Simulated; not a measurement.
Trial structure: Hf2O4, start arrangement: trigonal prism, atoms in the order Hf-O-O-Hf-O-O.

```xyz
6

Hf     1.1525     0.0000     0.9981
O      1.1525     0.0000    -0.9981
O     -0.5762     0.9981     0.9981
Hf    -0.5762     0.9981    -0.9981
O     -0.5762    -0.9981     0.9981
O     -0.5762    -0.9981    -0.9981
```
Charge 0, spin multiplicity 1.

Method: PBE0-D3(BJ)/def2-TZVP with def2 ECPs, restricted.

After 12 energy evaluations the energy has fallen by 234.8 kcal/mol and the atoms rearrange to a network that is three-dimensional, 6 bonds (2 Hf with 3 neighbours, 2 O with 1 neighbour, 2 O with 2 neighbours). Against the start: No longer counted as bonds: Hf1–O6 (2.82 → 4.05 Å), Hf4–O5 (2.82 → 4.05 Å). The end point (C2v): minimum.

Final geometry:
Distances (Å): Hf1–O2 1.978, Hf1–O3 1.978, Hf1–O5 1.768, O2–Hf4 1.978, O3–Hf4 1.978, Hf4–O6 1.768; angles (°): O2–Hf1–O3 82.3, O2–Hf1–O5 111.0, O3–Hf1–O5 110.9, Hf1–O2–Hf4 97.4, Hf1–O3–Hf4 97.4, O2–Hf4–O3 82.3, O2–Hf4–O6 110.9, O3–Hf4–O6 111.0.

Spin–orbit coupling is left out, which matters for heavy atoms. The multiplicity was held at 1; other spin states were not compared, and one may lie lower. Bonds are judged by distance (1.2 times the sum of covalent radii, 1.32 for bridging hydrogen, 1.5 where pieces are held stiffly; atoms across a flat four-ring of two O, N, S or halogen bridges, and doubly bridged s-block atoms, are not joined).
